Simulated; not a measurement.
Reactions of C2H5BSe, SMILES `C=CB[SeH]`.

Computed with an electronic-structure code on PBE0-D4/def2-TZVP structures; ΔE is electronic, products minus reactants. CCSD(T)/CBS is the MP2 limit (def2-TZVPP, def2-QZVPP) plus CCSD(T) − MP2 in def2-TZVPP, frozen cores. This one scheme is used for every species. DFT in def2-TZVPP. B3LYP here is the variant with VWN-RPA as its local correlation; programs differ in this. def2 core potentials past Kr. For In, Se outer-core shells are correlated without core-valence functions, which leaves a few kJ/mol of doubt a bond. Scalar relativity is left out up to krypton. Each species was taken in one conformer, which may not be the lowest.

```tsv
reaction	CCSD/CBS(def2) (kJ/mol)	B3LYP-D4 (kJ/mol)	PBE0-D4 (kJ/mol)
`C=CB[SeH]` + `[SiH3]B1CN1` → `[SiH3]B1NC1[SeH]` + `BC=C`	124	121	127
`C=CB[SeH]` + `[F][In]([Cl])[Cl]` → `C=CBCl` + `[F][In]([Cl])[SeH]`	-21	-24	-22
`C=CB[SeH]` + `C=NC` → `C=NC[SeH]` + `BC=C`	137	136	142
`C=CB[SeH]` + `[AlH2][CH2]Cl` → `BC=C` + `Cl[CH2][AlH][SeH]`	-46	-42	-41
`C=CB[SeH]` + `C=C[SiH](F)OC` → `CO[SiH](F)[SeH]` + `C=CBC=C`	7	6	6
`C=CB[SeH]` + `FB[SiH2][SiH3]` → `C=CB[SiH2][SiH3]` + `FB[SeH]`	6	5	5
`C=CB[SeH]` + `O[SiH2]C[SiH](O)O` → `C=CB(O)[SeH]` + `O[SiH2]C[SiH2]O`	8	5	3
`C=CB[SeH]` + `CN[SiH3]` → `B[SeH]` + `C=CN(C)[SiH3]`	46	40	40
`C=CB[SeH]` + `C=C` → H₂Se + `C=CBC=C`	64	60	64
`C=CB[SeH]` + `C=CC=[Se]` → `C=CC(=[Se])[SeH]` + `BC=C`	113	103	108
```

Q: Give the CCSD(T)/CBS values in the same order. (An estimate is asked.)

A: the program gave: 124, -20, 138, -44, 9, 6, 8, 44, 66, 111 kJ/mol.

Largest T1 diagnostic: 0.018, for `C=CC=[Se]`.

Wall times of runs on species here (3 to 14 atoms): PBE0-D4/def2-TZVPP single point (27 runs), 0.5 to 12 s each on 2 to 4 threads, plus one NVIDIA H100 GPU for 3 of the runs; PBE0-D4/def2-TZVP vibrational analysis (20 runs), 4.5 s to 3.8 min each on 2 to 4 threads. They ran on various AMD EPYC, Arm Neoverse and Intel Xeon processors (where recorded). Some hosts and some GPUs were shared, and the program was a development build.
